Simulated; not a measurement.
Two structures, one formula

The two ends of one reaction step of C2H8AlNO, closed shell (PBE0-D4/def2-TZVP).

A:

```csv
atom,x (Å),y (Å),z (Å)
Al1,0.1544,0.4543,-0.1108
N2,1.8396,0.1960,0.3654
O3,-0.9459,-0.8192,0.0572
C4,-0.8821,-2.1349,0.5080
H5,0.1134,-2.4130,0.8811
C6,-0.4780,2.1436,-0.8252
H7,2.2247,-0.6596,0.7300
H8,2.5594,0.8969,0.3021
H9,-1.1394,-2.8298,-0.2997
H10,-1.5971,-2.2934,1.3234
H11,-0.7083,2.0557,-1.8912
H12,-1.3990,2.4602,-0.3284
H13,0.2583,2.9430,-0.7119
```

B:

```tsv
atom	x (Å)	y (Å)	z (Å)
Al1	-0.3545	0.0175	-0.0613
N2	1.6322	-0.2880	0.2729
O3	-0.6921	-1.5328	-0.7849
C4	-1.1574	-1.5617	0.6152
H5	1.6853	-1.2697	0.0062
C6	-0.5688	1.8713	-0.6280
H7	2.2786	0.2384	-0.3056
H8	1.9285	-0.2020	1.2388
H9	-0.6539	-2.3343	1.2062
H10	-2.2393	-1.6997	0.6847
H11	-0.0047	2.0858	-1.5418
H12	-1.6180	2.0947	-0.8388
H13	-0.2359	2.5804	0.1364
```

Program: an electronic-structure code. Basis: def2-TZVPP. Cores are frozen in the correlated methods. B3LYP uses VWN-RPA correlation.

(1) Which structure is lower at CCSD(T), and by how much? (Judge from chemistry; the value comes from the calculation.)

The T1 diagnostic stays at or below 0.013.

Results:

(1) Computed: A, by 181.5 kJ/mol (electronic energy, against the other). By their contacts, A is C₂H₈AlNO ([CH3][O][Al]([CH3])[NH2]) and B is C₂H₈AlNO ([CH3][Al]1([NH3])[CH2][O]1).

All methods give the same order:

```
      method  E(B) − E(A) (kJ/mol)
       SPW92                 159.4
      PBE-D4                 163.7
     BLYP-D4                 180.1
   r2SCAN-D4                 174.5
      B97M-V                 177.9
     PBE0-D4                 174.5
    B3LYP-D4                 188.0
  r2SCAN0-D4                 182.0
    BHLYP-D4                 200.6
CAM-B3LYP-D4                 192.0
     wB97X-V                 182.5
     wB97M-V                 180.0
      B2PLYP                 188.0
    PBE-QIDH                 181.8
  RPA on PBE                 177.9
          HF                 221.6
         MP2                 182.7
        CCSD                 188.7
     CCSD(T)                 181.5
```

Labels in which every atom is bracketed show which atoms are joined, not bond orders.

For scale, one of the runs: CCSD(T)/def2-TZVPP, 278 basis functions, launched by `dft run in.yaml --threads 8 --pin off --events-out ev --progress --plain --max-ram 19148MiB`. The run took 62 s on 8 CPU threads of a Oxide Virtual Turin-like (shared host), with 7.9 GiB of host memory at its peak.
